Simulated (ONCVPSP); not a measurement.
**PBEsol ONCV dataset for Pa (Z = 91), scalar-relativistic all-electron reference.**

Input for ONCVPSP 4.0.1:

```
# ATOM AND REFERENCE CONFIGURATION
# atsym  z   nc   nv     iexc    psfile
  Pa 91.00   13    4  -116133      upf
#
#   n    l    f
    1    0    2.00
    2    0    2.00
    2    1    6.00
    3    0    2.00
    3    1    6.00
    3    2   10.00
    4    0    2.00
    4    1    6.00
    4    2   10.00
    4    3   14.00
    5    0    2.00
    5    1    6.00
    5    2   10.00
    5    3    3.00
    6    0    2.00
    6    1    6.00
    7    0    2.00
#
# PSEUDOPOTENTIAL AND OPTIMIZATION
# lmax
    3
#
#   l,   rc,      ep,       ncon, nbas, qcut
    0    2.60    0.00    3    6    6.10
    1    2.80    0.00    3    8    4.70
    2    2.65    0.29    4    7    3.90
    3    2.05    0.00    3    7    9.10
#
# LOCAL POTENTIAL
# lloc, lpopt,  rc(5),   dvloc0
    4    4    1.35    6.00
#
# VANDERBILT-KLEINMAN-BYLANDER PROJECTORs
# l, nproj, debl
    0    2    3.20
    1    2    2.50
    2    2    1.10
    3    2    3.60
#
# MODEL CORE CHARGE
# icmod, fcfact, rcfact
    0    0.00    0.00
#
# LOG DERIVATIVE ANALYSIS
# epsh1, epsh2, depsh
   -3.00    5.00    0.02
#
# OUTPUT GRID
# rlmax, drl
    6.00    0.01
#
# TEST CONFIGURATIONS
# ncnf
    4
# nvcnf
#   n    l    f
    5
    5    3    2.00
    6    0    2.00
    6    1    6.00
    7    0    2.00
    6    2    1.00
#
    5
    5    3    2.00
    6    0    2.00
    6    1    6.00
    7    0    1.00
    6    2    1.00
#
    5
    5    3    2.00
    6    0    2.00
    6    1    6.00
    7    0    0.00
    6    2    1.00
#
    4
    5    3    1.00
    6    0    2.00
    6    1    6.00
    7    0    0.00
#
```

Command:

```bash
oncvpsp.x < Pa.dat > Pa.out
```

The program printed (shortened: citation, most of the input echo, consistency checks and plot data are left out):

```
ONCVPSP  (Optimized Norm-Conservinng Vanderbilt PSeudopotential)
scalar-relativistic version 4.0.1

#   n    l    f        energy (Ha)
    1    0    2.00    -4.1532239E+03
    2    0    2.00    -7.7319860E+02
    2    1    6.00    -6.4439086E+02
    3    0    2.00    -1.9435128E+02
    3    1    6.00    -1.5851439E+02
    3    2   10.00    -1.2699026E+02
    4    0    2.00    -4.9038373E+01
    4    1    6.00    -3.7332895E+01
    4    2   10.00    -2.5405117E+01
    4    3   14.00    -1.2692531E+01
    5    0    2.00    -1.0699376E+01
    5    1    6.00    -7.1083473E+00
    5    2   10.00    -3.3013184E+00
    5    3    3.00    -9.1012174E-03
    6    0    2.00    -1.5998292E+00
    6    1    6.00    -7.6277881E-01
    7    0    2.00    -1.4210256E-01

Reference configufation results
  iterations    35
  all-electron total energy (Ha)   -2.71991877D+04

Begin loop to  construct optimized pseudo wave functions
and semi-local pseudopoentials for all angular momenta

Calculating optimized projector #   1

 for l=   0

    Fraction of norm inside rc  0.972822
    Optimizing pswf for qcut=   6.10 a_B^-1,  ecut=  18.61 Ha
    Residual kinetic energy error=  7.82D-08 Ha

    Energy error per electron        Cutoff
         Ha          eV             Ha
         0.01000     0.27211        6.79
         0.00100     0.02721        9.26
         0.00010     0.00272       11.10
         0.00001     0.00027       12.79

Calculating optimized projector #   2

 for l=   0

    Fraction of norm inside rc  0.094938
    Optimizing pswf for qcut=   6.10 a_B^-1,  ecut=  18.61 Ha
    Residual kinetic energy error=  3.02D-09 Ha

    Energy error per electron        Cutoff
         Ha          eV             Ha
         0.01000     0.27211        5.48
         0.00100     0.02721        8.91
         0.00010     0.00272       11.43
         0.00001     0.00027       13.51

   Wellstate for l =  1  n =  9
     eigenvalue =   1.7372
     asymptotic potential =   2.2372
     half-point radius =  5.6825

Calculating optimized projector #   1

 for l=   1

    Fraction of norm inside rc  0.911158
    Optimizing pswf for qcut=   4.71 a_B^-1,  ecut=  11.08 Ha
    Residual kinetic energy error=  3.72D-07 Ha

    Energy error per electron        Cutoff
         Ha          eV             Ha
         0.01000     0.27211        3.29
         0.00100     0.02721        4.26
         0.00010     0.00272        6.54
         0.00001     0.00027        8.85

Calculating optimized projector #   2

 for l=   1

    Fraction of norm inside rc  0.164128
    Optimizing pswf for qcut=   4.71 a_B^-1,  ecut=  11.08 Ha
    Residual kinetic energy error=  1.57D-05 Ha

    Energy error per electron        Cutoff
         Ha          eV             Ha
         0.01000     0.27211        3.87
         0.00100     0.02721        6.25
         0.00010     0.00272        9.43
         0.00001     0.00027       13.09

WARNING wellstate: moderately localized bound state found for n= 6 l=  2
WARNING scattering state with energy  0.05000000
WARNING will be used for the first projector

   Wellstate for l =  2  n =  7
     eigenvalue =   0.0500
     asymptotic potential =   0.5500
     half-point radius = 26.0746

   Wellstate for l =  2  n =  8
     eigenvalue =   1.1500
     asymptotic potential =   1.6500
     half-point radius =  5.9951

Calculating optimized projector #   1

 for l=   2

    Fraction of norm inside rc  0.052756
    Optimizing pswf for qcut=   3.89 a_B^-1,  ecut=   7.58 Ha
    Residual kinetic energy error=  5.01D-06 Ha

    Energy error per electron        Cutoff
         Ha          eV             Ha
         0.01000     0.27211        1.94
         0.00100     0.02721        3.29
         0.00010     0.00272        4.46
         0.00001     0.00027        5.81

Calculating optimized projector #   2

 for l=   2

    Fraction of norm inside rc  0.136174
    Optimizing pswf for qcut=   3.89 a_B^-1,  ecut=   7.58 Ha
    Residual kinetic energy error=  1.28D-04 Ha

    Energy error per electron        Cutoff
         Ha          eV             Ha
         0.01000     0.27211        3.75
         0.00100     0.02721        5.03
         0.00010     0.00272        8.20
         0.00001     0.00027       17.36

   Wellstate for l =  3  n =  8
     eigenvalue =   3.5909
     asymptotic potential =   4.0909
     half-point radius =  4.0357

Calculating optimized projector #   1

 for l=   3

    Fraction of norm inside rc  0.703898
    Optimizing pswf for qcut=   9.10 a_B^-1,  ecut=  41.36 Ha
    Residual kinetic energy error=  6.04D-05 Ha

    Energy error per electron        Cutoff
         Ha          eV             Ha
         0.01000     0.27211       23.73
         0.00100     0.02721       28.52
         0.00010     0.00272       34.45

Calculating optimized projector #   2

 for l=   3

    Fraction of norm inside rc  0.157929
    Optimizing pswf for qcut=   9.10 a_B^-1,  ecut=  41.36 Ha
    Residual kinetic energy error=  1.73D-06 Ha

    Energy error per electron        Cutoff
         Ha          eV             Ha
         0.01000     0.27211       27.16
         0.00100     0.02721       32.34
         0.00010     0.00272       36.07
         0.00001     0.00027       38.94

Construct Vanderbilt / Kleinmman-Bylander projectors

B matrix Hermiticity error, ll=   0
   1   2    1.2717E-04

  Orthonormal projector coefficients  5.1556E+00  1.4848E+00

B matrix Hermiticity error, ll=   1
   1   2    2.0527E-04

  Orthonormal projector coefficients  3.6170E+00  8.7055E-01

B matrix Hermiticity error, ll=   2
   1   2    2.3758E-05

  Orthonormal projector coefficients  3.0283E+00  3.9599E-01

B matrix Hermiticity error, ll=   3
   1   2    3.4270E-04

  Orthonormal projector coefficients -6.3290E+00 -1.2476E+00

Pseudoatom total energy  -43.308163

Diagnostic tests using Vanderbilt-Kleinman-Bylander pseudopotentials
  1 or more projectors used as specified by nproj input data

   l    rcore       rmatch      e in        delta e   norm test  slope test

   0   2.6092548   2.6884774  -1.5998292   0.0000001   1.0001391   1.0001300
   0   2.6092548   2.6884774  -0.1421026   0.0000012   1.0000231   1.0000140

   1   2.8034464   2.8885651  -0.7627788   0.0000038   1.0000807   1.0000861
   1   2.8034464   2.8885651   1.7372212   0.0000586   1.0001510   1.0001510

   2   2.6565037   2.7371609   0.0500000   0.0000011   1.0000739   1.0000739
   2   2.6565037   2.7371609   1.1500000   0.0000021   1.0002019   1.0002019

   3   2.0539849   2.1163484  -0.0091012  -0.0000018   1.0000821   1.0000522
   3   2.0539849   2.1163484   3.5908988   0.0000023   1.0001791   1.0001791

 Testing for bound ghosts
   n   l    E NL Schr. Eq   E Basis Diag.   E Cutoff

   1   0       -1.599829       -1.598848     19.02
   2   0       -0.142101       -0.130669     19.02

   2   1       -0.762775       -0.762756     38.71

       2                       -0.059004     36.53  WARNING - GHOST(-)

   4   3       -0.009103       -0.005562     70.20

 Testing for highly-localized positive-energy ghosts
       l    <radius>/rc     E Basis Diag.   E Cutoff

       0        0.691894        4.627088     19.02  WARNING - GHOST(+)

Test configuration 0

   n   l     f        eae           eps        diff
   1   0  2.0000-4153.22390114
   2   0  2.0000 -773.19860332
   2   1  6.0000 -644.39086396
   3   0  2.0000 -194.35128311
   3   1  6.0000 -158.51438763
   3   2 10.0000 -126.99026006
   4   0  2.0000  -49.03837309
   4   1  6.0000  -37.33289484
   4   2 10.0000  -25.40511665
   4   3 14.0000  -12.69253088
   5   0  2.0000  -10.69937628
   5   1  6.0000   -7.10834730
   5   2 10.0000   -3.30131837
   5   3  3.0000   -0.00910122   -0.00910298   -1.76D-06
   6   0  2.0000   -1.59982920   -1.59982907    1.22D-07
   6   1  6.0000   -0.76277881   -0.76277501    3.80D-06
   7   0  2.0000   -0.14210256   -0.14210138    1.17D-06

    Total energies and differences
      AE_ref= -2.71991877D+04  AE_tst= -2.71991877D+04  dif=  0.00D+00
      PS_ref= -4.33081630D+01  PS_tst= -4.33081630D+01  dif=  3.20D-13
      PSP excitation error= -3.20D-13

Test configuration 1

psatom: WARNING lschvkbb convergence error n,l,iter=   4   3   3
ea(ii),et,emin,emax -9.102976E-03 -1.001327E-02 -1.001327E-02 -1.001327E-02
run_config: WARNING for fully non-local PS atom, stg. 1
 WARNING no output for configuration 2

Test configuration 2

psatom: WARNING lschvkbb convergence error n,l,iter=   4   3   3
ea(ii),et,emin,emax -9.102976E-03 -1.001327E-02 -1.001327E-02 -1.001327E-02
run_config: WARNING for fully non-local PS atom, stg. 1
 WARNING no output for configuration 3

Test configuration 3

psatom: WARNING lschvkbb convergence error n,l,iter=   4   3   3
ea(ii),et,emin,emax -9.102976E-03 -1.001327E-02 -1.001327E-02 -1.001327E-02
run_config: WARNING for fully non-local PS atom, stg. 1
 WARNING no output for configuration 4

Test configuration 4

psatom: WARNING lschvkbb convergence error n,l,iter=   4   3   3
ea(ii),et,emin,emax -9.102976E-03 -1.001327E-02 -1.001327E-02 -1.001327E-02
run_config: WARNING for fully non-local PS atom, stg. 1
 WARNING no output for configuration 5
```

The run took about 5.8 s on one core of a shared server CPU.
